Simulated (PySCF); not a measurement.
PySCF input:

```python
from pyscf import gto, scf, dft

mol = gto.M(
    atom='''
    C    -2.03777160   -0.16937816    0.02863602
    C    -0.80155869    0.24959402   -0.78959506
    C     0.41194753   -0.59836031   -0.56218718
    C     1.40738607   -0.23961307    0.32359163
    O     1.50773531    0.79975492    1.04096261
    H    -2.32798233   -1.19876945   -0.20612753
    H    -2.90571636    0.47960169   -0.16174131
    H    -1.80316366   -0.12924215    1.09445665
    H    -0.54746423    1.27900230   -0.51459585
    H    -1.08846548    0.26583824   -1.85317233
    H     0.49335769   -1.55348122   -1.07510310
    H     2.23753221   -0.99444365    0.38591000
    ''',
    basis='def2-tzvpd',
    charge=-1,
    spin=0,
    verbose=4,
)

mf = dft.RKS(mol, xc='tpssh').density_fit(auxbasis='def2-universal-jkfit')
mf.grids.level = 3
mf.conv_tol = 1e-9
mf.max_cycle = 100
mf.max_memory = 1500
mf.kernel()
if not mf.converged:
    mf = mf.newton()
    mf.kernel(mf.make_rdm1())
mf.analyze()
```

### Question
Predict the final energy.

### Answer
-231.96667 Eh (TPSSh/def2-TZVPD).
